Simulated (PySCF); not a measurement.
## A series of related compounds

GIAO PBE0/pcSseg-1 with x2c-TZVPall-2c (s decontracted) on the heavy atoms, X2C, PBE0-D3(BJ)/def2-SVP geometries, gas phase, PySCF. M is the heaviest atom of each compound, L the lightest kind of atom bonded to it; the spin change is spin–orbit less spin-free X2C; one conformer each, equivalent atoms averaged; a dash stands where the basis or a missing run makes a value unusable.

Known, with spin–orbit coupling:
```json
{"compound": "[WCl(CO)5]-", "M": "W", "σ(M), ppm": "7825", "δ(M), ppm (reference)": "548 (W(CO)6)", "L": "C", "σ(L), ppm": "-25.4", "spin change at L, ppm": "+10.9", "size of Vzz(M), au": "1.58", "ρ(M) less the first compound's, bohr⁻³": "–"}
```

Fill in the table for: [W(OH)(CO)5]-.

Answers


```json
{"compound": "[W(OH)(CO)5]-", "M": "W", "σ(M), ppm": "7759", "δ(M), ppm (reference)": "615 (W(CO)6)", "L": "C", "σ(L), ppm": "-20.5", "spin change at L, ppm": "+9.4", "size of Vzz(M), au": "0.69", "ρ(M) less the first compound's, bohr⁻³": "+1.4"}
```

Run times: 4 timed runs behind this (inputs of 12 to 13 atoms) took 5.3 to 24 min of wall time each, on one thread of Arm Neoverse V1. The hosts were shared with other jobs, which can slow a run.
